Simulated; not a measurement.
Results at the PBE0-D4/def2-TZVP geometry: LUMO energy (PBE/def2-TZVPP) -2.54 eV; HOMO–LUMO gap (PBE/def2-TZVPP) 2.74 eV; LUMO energy (B3LYP/def2-TZVPP) -2.17 eV.

Each molecule was computed in one conformer, which needn't be the lowest.

Question: Which molecule gave them?
A. `C[O][Y]([NH2])[NH2]`
B. `[OH][Y]([F])[F]`
C. `[CH3][Y]([F])[F]`
D. `C[O][Y]([CH3])[F]`

Answer: D. The others give `[CH3][Y]([F])[F]`: -2.90, 2.80, -2.54; `C[O][Y]([NH2])[NH2]`: -1.96, 3.13, -1.55; `[OH][Y]([F])[F]`: -2.76, 4.37, -2.38.

B3LYP here is the variant with VWN-RPA as its local correlation; programs differ in this.

Wall-clock times of runs on species here: PBE0-D4/def2-TZVP vibrational analysis (4 runs), 35 s to 7 min each. They ran on 2 to 4 threads of AMD EPYC (where recorded). Some shared hosts; development build.
